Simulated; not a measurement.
Reactions of `BBCCCl`.

Computed with an electronic-structure code on PBE0-D4/def2-TZVP structures; ΔE is electronic, products minus reactants. CCSD(T)/CBS is the MP2 limit (def2-TZVPP, def2-QZVPP) plus CCSD(T) − MP2 in def2-TZVPP, frozen cores. For Br outer-core shells are correlated without core-valence functions, which leaves a few kJ/mol of doubt a bond. Scalar relativity is left out up to krypton. One conformer a species, not always the lowest.

(1) Order these by ΔE at CCSD(T)/CBS, lowest first. (Best estimate.)
A. `BBCCCl` + `BNCC` → `BN(B)CC` + `BCCCl`
B. `BBCCCl` + HBr → `BBBr` + `CCCl`
C. `BBCCCl` + silanol → `[SiH3]OCCCl` + `BB`
D. `BBCCCl` + `C[NH][ZnH]` → `B[N](C)[ZnH]` + `BCCCl`
E. `BBCCCl` + silanol → `B[SiH2]O` + `BCCCl`

Largest T1 diagnostic: 0.016, for `B[N](C)[ZnH]`.

Results:

(1) D (-169.7 kJ/mol), A (-106.5 kJ/mol), B (-89.8 kJ/mol), E (+21.5 kJ/mol), C (+86.2 kJ/mol).

Wall-clock times of runs on species here: PBE0-D4/def2-TZVP vibrational analysis (10 runs), 3.5 s to 2.9 min each. They ran on 2 to 4 threads of various AMD EPYC, Arm Neoverse and Intel Xeon processors (where recorded). Some shared hosts; development build.
